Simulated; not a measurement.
Reactions of CH₅ClO₂Si₂, SMILES `O=C([SiH3])[SiH](O)Cl`.

Program: an electronic-structure code. Geometries: PBE0-D4/def2-TZVP. ΔE: electronic, gas phase. CCSD(T)/CBS adds triple-zeta CCSD(T) − MP2 to the extrapolated MP2 energy (def2 sets, frozen cores). For Br, Ge outer-core shells are correlated without core-valence functions, which leaves a few kJ/mol of doubt a bond. Scalar relativity is left out up to krypton. One conformer a species, not always the lowest.

Order these by ΔE at CCSD(T)/CBS, lowest first. (Best estimate.)
A. `O=C([SiH3])[SiH](O)Cl` + `O[CH2][AlH][Cl]` → `[SiH3]O[CH2][AlH][Cl]` + `O=C[SiH](O)Cl`
B. `O=C([SiH3])[SiH](O)Cl` + `[F][GeH2][O][GeH3]` → `O[SiH](Cl)[O][GeH3]` + `O=[C]([SiH3])[GeH2][F]`
C. `O=C([SiH3])[SiH](O)Cl` + `[CH3][GeH2][SH]` → `[SiH3][CH2][GeH2][SH]` + `O=C[SiH](O)Cl`
D. `O=C([SiH3])[SiH](O)Cl` + `[F][GeH2][Br]` → `O[SiH](Cl)Br` + `O=[C]([SiH3])[GeH2][F]`
E. `O=C([SiH3])[SiH](O)Cl` + `O=CCS` → `O=CC[SiH](O)Cl` + `O=C([SiH3])S`
F. `O=C([SiH3])[SiH](O)Cl` + `F[SiH2][SiH](F)F` → `O[SiH](Cl)[SiH2]F` + `O=C([SiH3])[SiH](F)F`

A (-27.1 kcal/mol), E (-20.7 kcal/mol), B (-17.7 kcal/mol), C (-4.9 kcal/mol), D (-2.5 kcal/mol), F (+1.2 kcal/mol).

Largest T1 diagnostic: 0.017, for `O=C([SiH3])S`.

Wall times of runs on species here (5 to 12 atoms): PBE0-D4/def2-TZVP relaxation (17 runs), 13 s to 3.8 min each; PBE0-D4/def2-TZVP vibrational analysis (10 runs), 55 s to 3.9 min each. They ran on 2 to 4 threads of various AMD EPYC, Arm Neoverse and Intel Xeon processors (where recorded). Some hosts were shared, so the times are rough. The program was a development build.
